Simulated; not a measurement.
Candidate structures and what became of them. Sn2H6. Multiplicity 1 throughout.

Each start was first relaxed at a cheaper level, as named. Atoms are numbered as in the pre-relaxed start A:

```xyz
8

Sn     0.0000     0.0000    -1.3856
Sn     0.0000     0.0000     1.3856
H      1.5971     0.0000    -1.9892
H     -0.7985     1.3832    -1.9892
H     -0.7985    -1.3832    -1.9892
H      1.5971     0.0000     1.9892
H     -0.7985     1.3832     1.9892
H     -0.7985    -1.3832     1.9892
```
Charge 0, spin multiplicity 1.

Level of theory: frozen-core MP2/def2-TZVP with def2 ECPs, restricted.

```tsv
	start	first stationary point	final structure	point group	ΔE (kcal/mol)
A	direct bond, ends eclipsed; pre-relaxed with PBE0-D3(BJ)/def2-TZVP with def2 ECPs	first-order saddle (D3h; mode on H; against the end: another conformation, H–Sn–Sn–H torsions 0/120° against 60°)	network as at the start; three-dimensional, 7 bonds (2 Sn with 4 neighbours) [SnH3][SnH3]	D3d	0.0
B	direct bond, ends staggered; pre-relaxed with PBE0-D3(BJ)/def2-TZVP with def2 ECPs	minimum	network as at the start; three-dimensional, 7 bonds (2 Sn with 4 neighbours) [SnH3][SnH3]	D3d	0.0
C	two intended bridges, planar ring; pre-relaxed with PBE0-D3(BJ)/def2-TZVP with def2 ECPs	saddle of order 4 (D2h; mode on H)	three-dimensional, 7 bonds (2 Sn with 4 neighbours) [SnH3][SnH3]	D3d	0.0
D	two monomers face to face; pre-relaxed with PBE0-D3(BJ)/def2-TZVP with def2 ECPs	minimum	three-dimensional, 7 bonds (2 Sn with 4 neighbours) [SnH3][SnH3]	D3d	0.0
```

A symmetric start tends to keep its symmetry and may stop on a saddle point; such points were followed down their imaginary modes. ΔE is the electronic energy of the final structure above the lowest one found. Bonds are judged by distance (1.2 times the sum of covalent radii, 1.32 for bridging hydrogen, 1.5 where pieces are held stiffly; atoms across a flat four-ring of two O, N, S or halogen bridges, and doubly bridged s-block atoms, are not joined). These are local relaxations, not a global search.
Spin–orbit coupling is left out, which matters for heavy atoms.
